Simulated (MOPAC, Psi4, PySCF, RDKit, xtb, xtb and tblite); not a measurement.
Two geometries of SMILES C=Cc1ccc(O)s1, singlet, relaxed at GFN2-xTB with one dihedral held; other torsions can differ between them too.

Structure A

```
14

C     -2.6545     0.5436    -0.6986
C     -1.8943    -0.0022     0.2466
C     -0.4616    -0.0796     0.2168
C      0.3690    -0.6262     1.1546
C      1.7389    -0.5476     0.8350
C      1.9563     0.0663    -0.3609
O      3.1549     0.2890    -0.9335
S      0.4708     0.5604    -1.1176
H     -2.2219     0.9804    -1.5840
H     -3.7263     0.5708    -0.6179
H     -2.3446    -0.4369     1.1302
H      0.0024    -1.0776     2.0595
H      2.5329    -0.9234     1.4523
H      3.0514     0.7398    -1.7792
```

Structure B

```
14

C      2.6660     0.4973    -0.7276
C      1.9081     0.0206     0.2534
C      0.4650    -0.0138     0.2290
C     -0.4020     0.1295     1.2722
C     -1.7599    -0.0268     0.9242
C     -1.9250    -0.3366    -0.3906
O     -3.0988    -0.5551    -1.0160
S     -0.4042    -0.4279    -1.2300
H      2.2353     0.8254    -1.6596
H      3.7384     0.5302    -0.6513
H      2.3532    -0.2727     1.1964
H     -0.0747     0.3713     2.2679
H     -2.5807     0.0755     1.6087
H     -2.9561    -0.7668    -1.9453
```

Question: Which is lower in energy at the level B3LYP-D3(BJ)/def2-SVP // GFN2-xTB in Psi4, and by how much?

Answer: A is lower, by 10.81 kJ/mol (dihedral C1–C2–C3–S8: 0° in A, 40° in B).

E(B) − E(A) in kJ/mol at the other levels, on the same two geometries: GFN2-xTB (xtb and tblite) 9.60; MMFF94 // GFN2-xTB (RDKit) 3.01; B3LYP/def2-SVP // GFN2-xTB (Psi4) 10.55; PBE/def2-SVP // GFN2-xTB (Psi4) 11.62; PBE-D3(BJ)/def2-SVP // GFN2-xTB (Psi4) 11.74; UFF // GFN2-xTB (RDKit) 8.53; PM7, restricted, heats of formation // GFN2-xTB (MOPAC) 0.90; PM3, restricted, heats of formation // GFN2-xTB (MOPAC) 2.60; GFN1-xTB // GFN2-xTB (xtb) 9.25; restricted B3LYP/6-31G*, spherical d, density fitting // GFN2-xTB (PySCF) 9.46; restricted B3LYP/3-21G // GFN2-xTB (PySCF) 11.08; restricted M06-2X/6-31G*, spherical d, density fitting // GFN2-xTB (PySCF) 8.49; restricted MP2 (frozen core)/6-31G*, spherical d // GFN2-xTB (PySCF) 6.09.
